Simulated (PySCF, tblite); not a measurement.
Isomers of C7H5ClN (doublet state), one GFN2-xTB conformer each. Single-point energies are computed at B3LYP/pcH-1 (PySCF, gas phase, no added dispersion term), electronic only. GFN2-xTB treats the open shell by occupation alone, and not every SCF solution was tested for stability.

Question: Rank them by B3LYP/pcH-1 energy, lowest first (kJ/mol).
A. `[CH2:1]=[C:2]/[CH:3]=[CH:4]/[C:5]([C:6]#[N:7])=[CH:8]/[Cl:9]` (doublet state) with C3–C4–C5–C6 0°
B. `[N:1]#[C:2][CH2:3][C:4]1=[C:5][CH:6]=[CH:7][C@@H:8]1[Cl:9]` (doublet state) with C2–C3–C4–C5 -116°
C. `[N:1]#[C:2][CH2:3][C:4]1=[CH:5][C:6]=[CH:7][C@H:8]1[Cl:9]` (doublet state) with C2–C3–C4–C5 118°
D. `[N:1]#[C:2][CH2:3][C:4]1=[CH:5][CH:6]=[C:7][C@@H:8]1[Cl:9]` (doublet state) with C2–C3–C4–C5 -108°

Answer: A (0.0), B (63.6), C (64.4), D (73.0).

Neighbours under 21 kJ/mol apart (N#CCC1=[C]C=C[C@@H]1Cl and N#CCC1=C[C]=C[C@H]1Cl; N#CCC1=C[C]=C[C@H]1Cl and N#CCC1=CC=[C][C@@H]1Cl) can change places with a better method, another conformer or zero-point energy. GFN2-xTB itself gives, in the same order: 0.0, 31.4, 30.6, 35.1. Both levels put the same isomer lowest; measured from each level's own lowest isomer, the values differ by up to 37.9 kJ/mol (N#CCC1=CC=[C][C@@H]1Cl: 35.1 against 73.0).

What happens when harmonic zero-point energies from GFN2-xTB frequencies are added?

```json
{"SMILES": "C=[C]/C=C/C(C#N)=C/Cl", "ZPE (kJ/mol)": "239.3", "electronic (kJ/mol)": "0.0", "with ZPE (kJ/mol)": "0.0"}
{"SMILES": "N#CCC1=[C]C=C[C@@H]1Cl", "ZPE (kJ/mol)": "249.5", "electronic (kJ/mol)": "63.6", "with ZPE (kJ/mol)": "73.7"}
{"SMILES": "N#CCC1=C[C]=C[C@H]1Cl", "ZPE (kJ/mol)": "249.4", "electronic (kJ/mol)": "64.4", "with ZPE (kJ/mol)": "74.5"}
{"SMILES": "N#CCC1=CC=[C][C@@H]1Cl", "ZPE (kJ/mol)": "249.5", "electronic (kJ/mol)": "73.0", "with ZPE (kJ/mol)": "83.2"}
```

The zero-point energies span 10.2 kJ/mol. The order is unchanged.

Wall time of the runs with 14 atoms in the input: PySCF (4 runs), 1.7 to 2 min each. They ran on one thread of Arm Neoverse V1 or Arm Neoverse V2. The times give a sense of scale. The hosts were shared with other jobs.
